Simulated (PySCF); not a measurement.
# Which is lower?

Two relaxed structures of C2H3BS, singlet (PBE0-D4/def2-TZVP; forces vanish, vibrations not checked).

A:

C1  (0.921, -0.152, -0.096)
C2  (-0.405, 0.072, 0.073)
B3  (0.496, 0.291, 1.224)
S4  (-1.916, 0.044, -0.698)
H5  (-1.517, -0.366, -1.919)
H6  (0.685, 0.596, 2.350)
H7  (1.591, -0.471, -0.881)
(Å)

B:

```
7
angstrom
C -1.4987 -0.2037 -1.2386
C -0.4223 0.1475 -0.8217
B 0.8871 0.5741 -0.3125
S 2.3189 1.0406 0.2427
H -2.4501 -0.5142 -1.6068
H -0.5226 -0.7306 2.6692
H -0.7547 -0.0274 2.7593
```

Computed with PySCF 2.14 with density fitting (its default auxiliary sets; JK sets also for MP2 and CCSD(T)) (basis: def2-TZVPP); correlated methods freeze the cores. B3LYP uses VWN-RPA correlation.

Question: Which structure is lower at CCSD(T), and by how much? (Judge from chemistry; the value comes from the calculation.)

Answer: By the calculation: B, by 0.83 kcal/mol (electronic energy, against the other); a gap this small isn't resolved in one triple-zeta basis. By their contacts, A is C₂H₃BS ([SH][C]1[BH][CH]1) and B is a complex of C₂HBS ([CH][C][B][S]) + H₂.

Question: Do the other methods give the same order? (A judgement: the text doesn't fix the answer.)

Answer: By the calculation: Not all: PBE-D4, r2SCAN-D4, PBE0-D4, B3LYP-D4, wB97M-V, HF, CCSD give the other order.

```json
{"method": "PBE-D4", "E(B) − E(A) (kcal/mol)": "6.45"}
{"method": "r2SCAN-D4", "E(B) − E(A) (kcal/mol)": "5.76"}
{"method": "PBE0-D4", "E(B) − E(A) (kcal/mol)": "11.47"}
{"method": "B3LYP-D4", "E(B) − E(A) (kcal/mol)": "1.75"}
{"method": "wB97M-V", "E(B) − E(A) (kcal/mol)": "6.67"}
{"method": "HF", "E(B) − E(A) (kcal/mol)": "4.68"}
{"method": "MP2", "E(B) − E(A) (kcal/mol)": "-1.95"}
{"method": "CCSD", "E(B) − E(A) (kcal/mol)": "1.55"}
{"method": "CCSD(T)", "E(B) − E(A) (kcal/mol)": "-0.83"}
```

T1 diagnostic: at most 0.018.

Labels in which every atom is bracketed show which atoms are joined, not bond orders.

For scale, one of the runs: CCSD(T)/def2-TZVPP, 177 basis functions, launched by `OMP_NUM_THREADS=2 python run.py`. The run took 4.3 min on 2 CPU threads of an Intel Xeon Platinum 8375C (shared host), with 1.6 GiB of host memory at its peak.
